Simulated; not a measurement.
The gradient vanishes at this geometry of Ge2H5O (charge -1) (point group C1).

```xyz
8

Ge    -0.4339    -0.5636    -0.1145
Ge     1.3316     1.0975     0.4834
O     -2.0734     0.3445    -0.1216
H     -0.5430    -1.3156    -1.5045
H     -0.7175    -1.7419     0.9102
H      2.2755    -0.0626     1.0916
H      2.0147     1.0173    -0.9764
H     -1.8542     1.2245     0.2318
```
Charge -1, spin multiplicity 1.

Minimum or saddle, according to PBE/def2-TZVPD, restricted as run?

Minimum. Harmonic wavenumbers (cm⁻¹): 58, 117, 221, 280, 313, 506, 558, 570, 650, 710, 841, 848 (the lowest ones).
